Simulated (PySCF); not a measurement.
Compound: C₆H₈NP.
Numbering: `[CH3:1][c:2]1[cH:3][n:4][p:5][c:6]([CH3:7])[cH:8]1` (hydrogens: H9, H10, H11 on C1; H12 on C3; H13, H14, H15 on C7; H16 on C8)

Theory: PySCF, PBE0-D3(BJ)/def2-SVP geometry optimisation, gas phase.

Task: List the bond lengths and angles at this level.

Result: 
```csv
bond,length (pm)
C1–C2,150.0
C2–C3,140.9
C3–N4,131.6
N4–P5,165.0
P5–C6,174.6
C6–C7,150.2
C6–C8,139.9
C2–C8,139.6
"C1–H9, C1–H10, C1–H11",110.1
C3–H12,110.2
"C7–H13, C7–H14, C7–H15",110.2
C8–H16,109.9
```

Bonds in one row agree within 1 pm and their mean is given. A selection of angles:
```csv
angle,degrees
C2–C1–H9,111.6
H9–C1–H10,107.3
C1–C2–C3,119.8
C1–C2–C8,120.6
C3–C2–C8,119.6
C2–C3–N4,126.1
C2–C3–H12,117.4
N4–C3–H12,116.4
C3–N4–P5,125.1
N4–P5–C6,103.8
P5–C6–C7,119.3
P5–C6–C8,120.6
C7–C6–C8,120.1
C6–C7–H13,111.7
H13–C7–H14,107.7
C6–C8–H16,117.9
C2–C8–C6,124.7
C2–C8–H16,117.3
```

The 5 C–C bonds span 1.396 Å (C2–C8, aromatic) to 1.502 Å (C6–C7, drawn single), a spread of 0.106 Å. N4 (pyridine-type nitrogen) is bent (angle 125.1°). The 6-membered ring C2–C3–N4–P5–C6–C8 has internal angles of 103.8° to 126.1°; it is planar, 0.00 Å rms from its mean plane, widest ring torsion 1°. The 8 heavy atoms lie in one plane (0.008 Å rms). Of the pairs four or more bonds apart, H11···H12 is among the closest relative to their van der Waals radii: 2.39 Å, 100 % of the sum of Bondi's values.

Stationary, but not proved a minimum.

The run took 81 s of wall time on Arm Neoverse V2, one thread, shared host with 96 logical CPUs at a one-minute load of 48, and the process peaked at 0.63 GiB of memory. That covers the optimisation of the geometry.
